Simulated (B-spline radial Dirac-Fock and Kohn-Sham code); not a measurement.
# Photoemission from Og at 4240 eV, detector at θ = 45°, φ = 0°

System: the free oganesson atom, configuration [Rn] 5f14 6d10 7s2 7p6 (predicted ground configuration). Calculated with an atomic code on a B-spline grid, using Dirac-Hartree-Slater photoionisation with a Latter tail; cross sections with all multipoles, angular parameters from the dipole term and its interference with E2. Thresholds are orbital energies of the model. For linearly polarised light dσ/dΩ = σ/(4π) [1 + β P₂(cos θ) + (δ + γ cos²θ) sin θ cos φ], with θ from the polarisation vector and φ the angle between the beam and the projection of the electron momentum on the plane normal to the polarisation. The dipole factor is 1 + βP₂ and the non-dipole term is the rest of the bracket. Open shells are filled statistically over j.

```csv
subshell,threshold (eV),σ (kb),β,γ,δ,dipole factor,non-dipole term,dσ/dΩ (kb/sr)
4s,3755.0,7.34,0.09,0.95,0.048,1.022,+0.370,0.813
4p1/2,3503.4,3.68,0.01,1.11,0.183,1.003,+0.522,0.447
4p3/2,2441.7,35.8,0.80,0.45,0.028,1.200,+0.180,3.93
4d3/2,2031.9,50.9,0.77,0.01,0.013,1.192,+0.012,4.88
4d5/2,1871.0,72.3,1.24,-0.04,0.009,1.309,-0.009,7.48
4f5/2,1334.6,59.3,1.06,0.22,0.104,1.264,+0.149,6.67
4f7/2,1286.1,72.1,1.06,0.26,0.107,1.265,+0.166,8.21
5s,1046.9,2.87,0.50,1.18,0.011,1.126,+0.426,0.354
5p1/2,927.8,2.00,1.07,1.59,-0.113,1.267,+0.481,0.279
5p3/2,610.0,11.7,1.13,0.28,-0.019,1.282,+0.084,1.27
5d3/2,431.2,13.5,1.07,-0.03,0.011,1.267,-0.005,1.35
5d5/2,387.9,18.7,1.43,-0.02,0.010,1.358,-0.001,2.01
5f5/2,172.1,11.3,1.17,0.37,0.099,1.292,+0.202,1.35
5f7/2,161.8,13.7,1.15,0.41,0.102,1.286,+0.218,1.64
6s,229.4,0.833,0.58,1.15,0.004,1.145,+0.408,0.103
6p1/2,181.9,0.578,1.22,1.34,-0.108,1.304,+0.398,0.0782
6p3/2,104.3,2.75,1.19,0.23,-0.022,1.297,+0.066,0.298
6d3/2,45.33,2.37,1.12,-0.03,0.013,1.281,-0.003,0.241
6d5/2,37.85,3.13,1.46,-0.01,0.011,1.366,+0.005,0.342
7s,30.85,0.160,0.60,1.14,0.003,1.151,+0.403,0.0197
7p1/2,17.89,0.0907,1.25,1.29,-0.106,1.311,+0.381,0.0122
7p3/2,7.63,0.295,1.20,0.22,-0.023,1.299,+0.063,0.0319
```
